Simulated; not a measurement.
`BSC=C` + dimethylamine → `C=CN(C)C` + `BS`  (substitution at a C–S bond)

Gas-phase electronic energies from the program, PBE0-D4/def2-TZVP geometries. CCSD(T)/CBS is the MP2 limit (def2-TZVPP, def2-QZVPP) plus CCSD(T) − MP2 in def2-TZVPP, frozen cores. This one scheme is used for every species. One conformer a species, not always the lowest.

```csv
species,SCS-MP2/def2-TZVPP energy (Eh)
`BSC=C`,-501.50540
`CNC`,-134.87820
`C=CN(C)C`,-212.09879
`BS`,-424.28967
```

Q: Work out ΔE.

A: ΔE = (-212.09879) + (-424.28967) − (-501.50540) − (-134.87820) = -0.00486 Eh = -0.13 eV. CCSD(T)/CBS gives -0.12 eV.

Q: What do rigid-rotor, harmonic-oscillator terms from PBE0-D4/def2-TZVP frequencies (298.15 K, 1 bar) make of the CCSD(T)/CBS value? (Estimate.)

A: the program gave: ΔZPE = -0.05 eV, ΔH = -0.17 eV, ΔS = -9 J/(mol·K), ΔG = -0.14 eV.

Largest T1 diagnostic among the species: 0.015.

From BLYP to BHLYP (50 % exact exchange), in def2-TZVPP and without D4, ΔE moves by −0.04 eV. The D4 term adds −0.04 eV with B3LYP and −0.02 eV with PBE0; it sums over pairs of atoms, weighted by their polarisabilities, and B3LYP, whose exchange is more repulsive, gets the larger term.

B3LYP here is the variant with VWN-RPA as its local correlation; programs differ in this.

Wall-clock times of runs on species here (5 to 14 atoms): PBE0-D4/def2-TZVPP single point (4 runs), 0.55 to 2.8 s each; PBE0-D4/def2-TZVP vibrational analysis (4 runs), 8 s to 3.2 min each. They ran on 2 to 4 threads of various AMD EPYC and Arm Neoverse processors (where recorded). Some hosts were shared, and the program was a development build.
